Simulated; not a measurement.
Rf, configuration [Rn] 5f14 6d2.25 7s1.75 (fractional occupations, a model configuration). All-electron calculation, Dirac Kohn-Sham, LDA (Slater exchange, Perdew-Wang correlation), spin-unpolarised, spherical densities, finite nucleus; open shells fill j = l - 1/2 first; Fermi nuclear charge, rms radius 5.95 fm (estimated from 0.836 A^(1/3) + 0.57 fm). Program: a radial shooting solver on a logarithmic mesh with Libxc functionals.

Radial electron density D(r) = 4 pi r^2 rho(r):

r (bohr)  D(r) (e/bohr)
0.002498          113.0
0.002955          128.1
0.003468          142.0
0.004102          155.3
0.004853          166.0
0.005695          172.8
0.006736          175.6
0.007905          173.8
0.009352          167.9
0.01097           160.2
0.01298           153.0
0.01523           150.3
0.01802           154.9
0.02115           166.9
0.02502           184.6
0.02936           200.1
0.03473           207.3
0.04108           200.7
0.04821           185.4
0.05703           171.7
0.06692           172.5
0.07917           189.0
0.0929            205.2
0.1099            202.2
0.129             176.3
0.1526            146.1
0.179             138.6
0.2118            151.7
0.2505            156.3
0.294             133.1
0.3478            92.97
0.4081            66.19
0.4828            58.85
0.5665            58.86
0.6702            53.22
0.7865            42.54
0.9303            31.28
1.092             22.82
1.291             15.82
1.516             10.45
1.793             6.294
2.121             3.705
2.489             2.347
2.944             1.554
3.455             1.051
4.087            0.6411
4.796            0.3486
5.673            0.1533
6.658           0.05772
7.876           0.01666
9.242          0.004132
10.93         0.0007638
12.83         0.0001225

D(r) has 5 maxima, at r = 0.00679, 0.0350, 0.0990, 0.239, 0.540 bohr, and minima at 0.0151, 0.0613, 0.173, 0.491 bohr, inside which lie 2.16, 10.69, 30.41, 64.09 electrons.

Run time: the run behind this needed 0.24 s (wall time) on one thread (processor not recorded).
